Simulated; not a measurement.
Someone meant to run HF/def2-SV(P) on Ga, doublet.

The input:
Input:
```yaml
crystal:
  periodic: [false, false, false]
  atoms:
    - {symbol: Ga, position_ang: [0.00000000, 0.00000000, 0.00000000]}
basis:
  gaussian:
    orbitals: def2-SV_P_.json
hamiltonian:
  xc: hf
```
The basis file holds def2-SV(P) in the JSON format of the Basis Set Exchange.

What the program printed (banner, timings and long lists left out):

```
Functional definition: HF
221 factors; integrals over basis functions are off by at most 5.4e-4 eV
mean field evaluation 1: about -52326.6124 eV, gradient 2.2e0 eV
mean field evaluation 2: about -52326.6124 eV, gradient 2.2e0 eV
mean field evaluation 4: about -52326.7152 eV, gradient 5.0e-1 eV
mean field evaluation 8: about -52326.7158 eV, gradient 5.5e-6 eV
mean field evaluation 16: about -52326.7158 eV, gradient 6.5e-4 eV
mean field -52326.71577563 eV, -1922.9713364326 hartree, gradient 1.0e-5 eV, S^2 0.750000; 0 other end points of the search recorded, 0 dependent functions left out
reference -52326.71577563 eV, -1922.9713364326 hartree; 16, 15 occupied and 16, 17 virtual orbitals, 221 factors
Total energy: -52326.71577563 eV, -1922.9713364326 hartree
```

Question: Diagnose this run.

Answer: The magnetization block was left out for an open shell. The run ends without an error, but with the result of another method (restricted open-shell): -1922.97134 Eh against -1922.97414 Eh for the correct input (1.76 kcal/mol). Signs: <S^2> 0.75 in place of 0.76. Mend: spin_polarized with the unpaired electrons.
```diff
   xc: hf
+magnetization: {spin_polarized: true, initial_magnetization: 1}
```
